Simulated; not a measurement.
The numbers below are computed, except where a source is named.
All-electron atom: Gd51+ in [Ne] 3s1.5 3p1 3d0.5 (fractional occupations, a model configuration). Level of theory: non-relativistic Kohn-Sham, exchange-only B88, spin-unpolarised, spherical densities, point nucleus; relativity is left out, which matters for an element this heavy (a radial shooting solver on a logarithmic mesh with Libxc functionals).

Normalised radial functions P(r) = r R(r), r in bohr:

```
   r/bohr * 3d (the largest magnitude, 2.4, reaches the edge; | marks zero)
 0.000784 *
0.0008769 *
 0.000973 *
 0.001088 *
 0.001208 *
 0.001351 *
 0.001511 *
 0.001676 *
 0.001875 *
 0.002097 *
 0.002327 *
 0.002603 *
 0.002888 *
  0.00323 *
 0.003613 *
 0.004009 *
 0.004485 *
 0.005016 *
 0.005566 *
 0.006225 *
 0.006908 *
 0.007726 *
 0.008642 *
 0.009589 *
  0.01073 *
   0.0119 *
  0.01331 |*
  0.01489 |*
  0.01652 |*
  0.01848 |*
  0.02067 | *
  0.02293 | *
  0.02565 |  *
  0.02846 |   *
  0.03184 |    *
  0.03561 |      *
  0.03951 |       *
   0.0442 |         *
  0.04943 |            *
  0.05485 |               *
  0.06135 |                   *
  0.06808 |                       *
  0.07614 |                            *
  0.08517 |                                 *
   0.0945 |                                      *
   0.1057 |                                           *
   0.1173 |                                               *
   0.1312 |                                                   *
   0.1467 |                                                     *
   0.1628 |                                                      *
   0.1821 |                                                     *
   0.2037 |                                                  *
    0.226 |                                             *
   0.2528 |                                       *
   0.2805 |                                *
   0.3138 |                        *
   0.3509 |                 *
   0.3894 |           *
   0.4356 |       *
   0.4872 |   *
   0.5406 | *
   0.6046 |*
   0.6709 *
   0.7504 *
```

3d: eigenvalue -4228.6 eV, 0 radial nodes, <r> = 0.191 bohr, 90 % of the charge inside 0.289 bohr.

The calculation behind this took 0.04 s on one thread (processor not recorded).
